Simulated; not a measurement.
Species: Si₂H₄, charge 0, multiplicity 3. SMILES: [SiH][SiH3]
Geometry: optimised at B3LYP-D3(BJ)/def2-TZVP.

Quantity: vertical electron affinity (to the doublet state of charge -1; a negative value means that the extra electron is unbound and the number depends on the basis; each state is the SCF solution reached for its spin), in eV. Conventions: valence correlation only, UHF/UKS for unpaired electrons, spin-orbit terms neglected. Non-relativistic. Rows without aug- sets lack part of the diffuse shells that anions need, so they hang on the basis. CBS(X,Y): correlation extrapolated as X^-3; Hartree-Fock from the larger set. The bracket is a focal-point correction in the basis named.

```csv
level,program,vertical electron affinity (eV)
HF/def2-SVPD,unnamed code,0.28
HF/def2-TZVPPD,unnamed code,0.39
HF/def2-QZVPPD,unnamed code,0.43
SVWN5/def2-TZVPD,unnamed code,1.78
B3LYP/def2-TZVPD,unnamed code,1.65
CAM-B3LYP/def2-TZVPD,unnamed code,1.60
MP2/aug-cc-pV(D+d)Z,unnamed code,1.38
RI-MP2/aug-cc-pV(Q+d)Z,unnamed code,1.56
SCS-MP2/aug-cc-pV(D+d)Z,unnamed code,1.41
SCS-MP2/aug-cc-pV(T+d)Z,unnamed code,1.56
CCSD/def2-TZVPPD,unnamed code,1.46
CCSD(T)/aug-cc-pV(D+d)Z,unnamed code,1.50
CCSD(T)/def2-SVPD,unnamed code,1.27
"RI-MP2/CBS(aug-cc-pV(T+d)Z,aug-cc-pV(Q+d)Z)+[CCSD(T)-MP2]/aug-cc-pV(D+d)Z",unnamed code,1.72
"RI-MP2/CBS(aug-cc-pV(T+d)Z,aug-cc-pV(Q+d)Z)+[CCSD(T)-MP2]/aug-cc-pV(T+d)Z",unnamed code,1.72
```
